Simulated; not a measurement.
`O[SiH](F)N[SiH2]F` + `BC(=C)O` → `BC(=C)O[SiH2]F` + `N[SiH](O)F`  (ligand exchange at the Si–N bond)

Gas-phase electronic energies from the program, PBE0-D4/def2-TZVP geometries. CBS: MP2 limit from def2 TZ/QZ plus the TZ coupled-cluster correction, frozen cores. This one scheme is used for every species. DFT in def2-TZVPP. B3LYP here is the variant with VWN-RPA as its local correlation; programs differ in this. One conformer a species, not always the lowest.

`O[SiH](F)N[SiH2]F`:

Cartesian coordinates in Å:
```
O -0.380 -1.530 -1.988
Si -0.085 -1.291 -0.403
F 0.950 -2.440 -0.047
N 0.580 0.254 -0.086
Si 0.078 1.413 1.069
F -0.928 2.480 0.426
H -0.897 -0.869 -2.451
H -1.272 -1.450 0.457
H 1.363 0.524 -0.669
H 1.248 2.183 1.543
H -0.658 0.725 2.149
```

`BC(=C)O`:

Z-matrix (Å, degrees):
```
B
C 1 1.534
H 1 1.193 2 119.6
H 1 1.201 2 120.3 3 -180.0
C 2 1.344 1 120.0 3 0.0
O 2 1.365 1 121.4 3 -180.0
H 5 1.085 2 122.1 1 180.0
H 5 1.080 2 119.3 1 -0.0
H 6 0.960 2 108.4 1 0.0
```

`BC(=C)O[SiH2]F`:

```xyz
12

B     1.281    0.014   -0.855
C    -0.250    0.001   -0.729
C    -1.016    0.001   -1.831
O    -0.874   -0.009    0.490
Si   -0.155   -0.011    1.964
F    -1.364   -0.026    2.995
H     1.978    0.015    0.121
H     1.777    0.023   -1.940
H    -2.099   -0.007   -1.779
H    -0.542    0.010   -2.803
H     0.643   -1.238    2.178
H     0.623    1.226    2.190
```

`N[SiH](O)F`:

```xyz
8

N     0.444   -1.056    0.309
Si    0.000    0.410   -0.428
O    -1.284    1.068    0.328
F     1.307    1.319   -0.318
H     1.394   -1.385    0.262
H    -0.210   -1.814    0.411
H    -0.384    0.383   -1.851
H    -1.267    1.075    1.287
```

```json
{"level": "PBE-D4", "ΔE (kcal/mol)": "-4.0", "difference from CCSD(T)/CBS": "1.5"}
{"level": "r2SCAN-D4", "ΔE (kcal/mol)": "-5.4", "difference from CCSD(T)/CBS": "0.1"}
{"level": "PBE0-D4", "ΔE (kcal/mol)": "-4.6", "difference from CCSD(T)/CBS": "0.9"}
{"level": "B3LYP-D4", "ΔE (kcal/mol)": "-5.9", "difference from CCSD(T)/CBS": "-0.4"}
{"level": "B2PLYP", "ΔE (kcal/mol)": "-5.9", "difference from CCSD(T)/CBS": "-0.4"}
{"level": "PBE", "ΔE (kcal/mol)": "-3.9", "difference from CCSD(T)/CBS": "1.6"}
{"level": "r2SCAN", "ΔE (kcal/mol)": "-5.3", "difference from CCSD(T)/CBS": "0.2"}
{"level": "HF/def2-QZVPP", "ΔE (kcal/mol)": "-7.3", "difference from CCSD(T)/CBS": "-1.8"}
{"level": "MP2/CBS(def2)", "ΔE (kcal/mol)": "-5.8", "difference from CCSD(T)/CBS": "-0.3"}
{"level": "CCSD/CBS(def2)", "ΔE (kcal/mol)": "-5.8", "difference from CCSD(T)/CBS": "-0.3"}
{"level": "CCSD(T)/CBS", "ΔE (kcal/mol)": "-5.5", "difference from CCSD(T)/CBS": "0"}
```

Largest T1 diagnostic among the species: 0.013.

In def2-TZVPP, CCSD(T) changes the Hartree–Fock value by +1.7 kcal/mol (the triples alone add +0.3 kcal/mol) and MP2 changes it by +1.4 kcal/mol.

CCSD(T)/CBS has its own doubt, a few kJ/mol and more with outer-core shells, so smaller differences from it don't rank the levels.

Wall-clock times of runs on species here (8 to 12 atoms): PBE0-D4/def2-TZVPP single point (4 runs), 2.2 to 15 s each on 2 to 4 threads, plus one NVIDIA H100 GPU for one of the runs; B3LYP-D4/def2-TZVPP single point (4 runs), 3.1 to 17 s each on 2 to 4 threads, plus one NVIDIA H100 GPU for one of the runs; r2SCAN-D4/def2-TZVPP single point (4 runs), 2.7 to 18 s each on 2 to 4 threads, plus one NVIDIA H100 GPU for one of the runs; MP2/def2-QZVPP single point (3 runs), 3.3 to 74 s each on 2 to 4 threads, plus one NVIDIA H100 GPU for one of the runs; PBE0-D4/def2-TZVP relaxation (4 runs), 16 to 92 s each on 2 to 4 threads, plus one NVIDIA H100 GPU for one of the runs; PBE0-D4/def2-TZVP vibrational analysis (2 runs), 80 s to 6.5 min each on 2 threads. They ran on various AMD EPYC, Arm Neoverse and Intel Xeon processors. The hosts and some GPUs were shared with other jobs. The program was a development build.
